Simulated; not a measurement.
Ideal-gas functions of F$_{2}$GeH$_{4}$OSi (`[OH][Ge]([F])([F])[SiH3]`) at 500 K and 1 bar, from a frequency run at PBE0-D4/def2-TZVP.

Molar mass 158.72 g/mol, point group Cs (symmetry number 1), electronic degeneracy 1, moments of inertia 146.932, 273.539, 276.454 u Å². Harmonic wavenumbers (cm⁻¹, unscaled): 69, 106, 114, 160, 239, 247, 270, 371, 524, 525, 699, 708, 747, 860, 911, 931, 932, 2247, 2268, 2269, 3874.

Use S(trans) = R[1.5 ln M + 2.5 ln T − 1.1517]; rotational temperatures θ = 24.2544 K / I; S(rot) = R[ln(√π/σ · √(T³/θAθBθC)) + 1.5]; for each mode x = 1.438777 ν̃/T, S = R[x/(eˣ − 1) − ln(1 − e⁻ˣ)] and H = RT x/(eˣ − 1); 1 cm⁻¹ = 0.0119627 kJ/mol; R = 8.31446 J/(mol·K).

Problem. By hand: the entropy, in J/(mol·K).

Solution. Translation 182.8. Rotation: θ = 0.1651, 0.0887, 0.0877 K, giving 122.4. Vibration, mode by mode: 21.77, 18.22, 17.62, 14.84, 11.59, 11.33, 10.62, 8.15, 5.65, 5.63, 3.78, 3.70, 3.39, 2.62, 2.34, 2.23, 2.23, 0.10, 0.09, 0.09, 0.00, in all 146.0. Electronic 0.0. Sum 451.2 J/(mol·K).

Problem. By hand: H − E and G − E in kJ/mol, counted from the electronic energy.

Solution. Zero-point energy ½ × 19071 × 0.0119627 = 114.1; thermal vibration 35.8; translation, rotation and pV give 4 RT = 16.6. H − E = 166.5 kJ/mol, and G − E = 166.5 − 500 × 451.2/1000 = -59.1 kJ/mol.

Vibration gives 32 % of the entropy, 57.6 J/(mol·K) of it from the modes under 150 cm⁻¹: soft modes count most, and the harmonic formula is weakest for them. The sum counts one conformer and one mirror image; others add a mixing term.

Wall times of runs on this molecule (9 atoms): PBE0-D4/def2-TZVP relaxation, 23 s; PBE0-D4/def2-TZVP vibrational analysis, 2 min. They ran on 4 threads of Arm Neoverse V2. The hosts were shared, so the times are rough. The program was a development build.
